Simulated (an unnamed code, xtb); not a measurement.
# Relative energy of two isomers of C5H5BrO2

Structure a is `O=C(O)[C@@H]1C=C(Br)C1`, a singlet and structure b is `O=C1OCC=C1CBr`, a singlet. Both are isolated molecules in the gas phase, relaxed with r2SCAN-D4/def2-SVP; the shapes shown needn't be the lowest conformers.

a (Å):

```yaml
atoms:
  - { symbol: C, position_ang: [0.1430, -0.0435, 0.6382] }
  - { symbol: C, position_ang: [0.5485, -0.7806, -0.6167] }
  - { symbol: C, position_ang: [-0.3750, -1.9449, -0.9783] }
  - { symbol: C, position_ang: [0.6222, -2.8323, -0.8198] }
  - { symbol: C, position_ang: [1.6848, -1.8331, -0.4406] }
  - { symbol: Br, position_ang: [0.7288, -4.6892, -1.0229] }
  - { symbol: O, position_ang: [0.5961, -0.2126, 1.7438] }
  - { symbol: O, position_ang: [-0.8492, 0.8315, 0.3756] }
  - { symbol: H, position_ang: [-1.0871, 1.2391, 1.2272] }
  - { symbol: H, position_ang: [0.7020, -0.0589, -1.4388] }
  - { symbol: H, position_ang: [-1.4308, -1.9956, -1.2504] }
  - { symbol: H, position_ang: [2.5186, -1.7358, -1.1545] }
  - { symbol: H, position_ang: [2.0680, -1.9081, 0.5881] }
```

b (Å):

```xyz
13

C     0.1527   -0.0543    0.4004
C    -0.7333   -1.0375   -1.4606
C    -0.1869   -2.1066   -0.5722
C     0.3337   -1.5293    0.5216
C     1.0027   -2.0726    1.7284
Br    1.1611   -4.0146    1.7229
O     0.4812    0.8099    1.1677
O    -0.4826    0.1890   -0.7870
H    -1.8204   -1.1408   -1.6321
H    -0.2418   -1.0140   -2.4504
H    -0.2190   -3.1740   -0.7998
H     2.0206   -1.6667    1.8259
H     0.4490   -1.7973    2.6385
```

Problem. Estimate E(b) − E(a) at the level CCSD(T)/def2-SVP + ΔMP2/def2-TZVPP.

Solution. Calculated at CCSD(T)/def2-SVP + ΔMP2/def2-TZVPP: E(b) − E(a) = −18.2 kcal/mol, so structure b lies lower.

Level by level:

| level | geometry | E(b) − E(a) (kcal/mol) | departure from the last row (kcal/mol) | job, with rough time for the two |
| --- | --- | --- | --- | --- |
| GFN2-xTB | GFN2-xTB | −21.4 | −3.3 | optimisation |
| HF/STO-3G | GFN2-xTB | −31.9 | −13.7 | single point, 0.56 s |
| r2SCAN-D4/def2-SVP//GFN2-xTB | GFN2-xTB | −20.2 | −2.0 | single point, 4.6 s |
| r2SCAN-D4/def2-SVP | r2SCAN-D4/def2-SVP | −19.8 | −1.6 | optimisation, 64 s |
| HF/def2-SVP | r2SCAN-D4/def2-SVP | −21.4 | −3.2 | part of the CCSD(T) run |
| MP2/def2-SVP | r2SCAN-D4/def2-SVP | −15.0 | +3.1 | part of the CCSD(T) run |
| CCSD(T)/def2-SVP | r2SCAN-D4/def2-SVP | −16.8 | +1.4 | single point |
| CCSD(T)/def2-SVP + ΔMP2/def2-TZVPP | r2SCAN-D4/def2-SVP | −18.2 |  | single point, 2.4 min |

As drawn, b has 1 C–O, 1 C–H in place of 1 C–C, 1 O–H. Structure a has a 4-membered ring, b a 5-membered ring.

The levels shown agree on the order. The largest departure from CCSD(T)/def2-SVP + ΔMP2/def2-TZVPP is that of HF/STO-3G, 13.7 kcal/mol. The last row adds to CCSD(T) the change of the MP2 difference between the two basis sets, here −1.4 kcal/mol.

With thermal terms from frequencies at re-optimised GFN2-xTB minima (ideal gas, soft modes damped towards free rotors, one conformer each, 298.15 K, 1 atm): the zero-point term adds +0.3 kcal/mol; ΔH is −18.1 and ΔG −17.6 kcal/mol.

The correlated steps freeze 16 core orbitals; the filled d shell of Br is correlated, in a basis made for valence electrons. Mirror images aren't counted in ΔG. Programs: unnamed code, xtb 6.7.1; the last row on 4 threads of Arm Neoverse V1 on a shared host.

Wall time of the runs with 13 atoms in the input: unnamed code (10 runs), 0.28 to 61 s each. They ran on 4 threads of Arm Neoverse V1. The machines were shared, so the times are rough. The unnamed code was a development build.
